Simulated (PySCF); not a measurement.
## A series of related molecules

Level of theory: PySCF 2.14.0, TDA B3LYP/def2-SVP excited states, vertical, gas phase. Geometry: GFN2-xTB.

Each molecule in one low-energy conformer. The parent is FC(F)(F)c1ccc2c(c1)C=C2.

Scalar relativity is left out, which matters for the atoms heavier than Zn.

Q: How does the vertical S1–T1 gap change along this series?
- FC(F)(F)c1ccc2c(c1)C=C2 (base)
- C[Se]c1cc(C(F)(F)F)cc2c1C=C2 (H replaced by SeCH3)
- Cc1cc(C(F)(F)F)cc2c1C=C2 (H replaced by CH3)

A: 
```tsv
molecule	S1 (eV)	S1 from	f(S1)	T1 (eV)	T1 from	S1 − T1 (eV)	S0–T1 spin-orbit coupling (cm⁻¹)	S1–T1 spin-orbit coupling (cm⁻¹)
FC(F)(F)c1ccc2c(c1)C=C2	3.11	HOMO→LUMO	0.001	1.88	HOMO→LUMO	1.23	0.43	0.01
C[Se]c1cc(C(F)(F)F)cc2c1C=C2	2.78	HOMO→LUMO	0.015	1.74	HOMO→LUMO	1.04	0.61	0.18
Cc1cc(C(F)(F)F)cc2c1C=C2	3.11	HOMO→LUMO	0.001	1.90	HOMO→LUMO	1.21	0.27	0.03
```
The vertical S1–T1 gap is lowest for C[Se]c1cc(C(F)(F)F)cc2c1C=C2 and highest for FC(F)(F)c1ccc2c(c1)C=C2.

Timing: 3 timed runs behind this (inputs of 17 to 21 atoms) needed 52 s to 2.3 min of wall time each, on one thread of Arm Neoverse V1. The hosts were shared with other jobs, which can slow a run.
